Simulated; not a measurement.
Valence configurations of Hs I (all share [Rn]). Method: Dirac Kohn-Sham, PBEsol, spin-unpolarised, spherical densities, finite nucleus; open shells fill j = l - 1/2 first; Fermi nuclear charge, rms radius 5.97 fm (estimated from 0.836 A^(1/3) + 0.57 fm); computed with a radial shooting solver on a logarithmic mesh with Libxc functionals. Energies are relative to 5f14 6d6 7s2; eigenvalues in eV.

valence,E (eV),e(5f5/2),e(5f7/2),e(6d3/2),e(6d5/2),e(7p1/2)
5f14 6d6 7s2,0.000,-44.085,-39.597,-6.074,-4.193,-
5f14 6d6.5 7s1.5,1.720,-43.490,-39.002,-5.713,-3.875,-
5f14 6d5 7s2 7p1,2.277,-46.649,-42.158,-7.934,-5.914,-3.204
5f14 6d6 7s1.5 7p0.5,2.639,-44.713,-40.224,-6.614,-4.707,-2.667
5f14 6d7 7s1,3.499,-42.936,-38.449,-5.380,-3.583,-
5f14 6d6 7s1 7p1,5.321,-45.313,-40.824,-7.126,-5.193,-2.974
5f14 6d8,7.219,-41.953,-37.467,-4.802,-3.080,-
5f13.5 6d6 7s2 7p0.5,19.556,-48.355,-43.799,-7.587,-5.514,-2.818
5f13 6d7 7s2,37.875,-50.010,-45.389,-7.158,-5.035,-
5f12 6d8 7s2,80.724,-55.977,-51.223,-8.230,-5.871,-

NIST lists [Rn] 5f14 6d6 7s2 as the ground configuration; this level of theory agrees among the configurations tried. The energies are those of spherical spin-averaged densities, not of single terms.

Cost: 10 timed runs behind this took 0.22 to 0.25 s of wall time each (median 0.23 s), on one thread (processor not recorded).
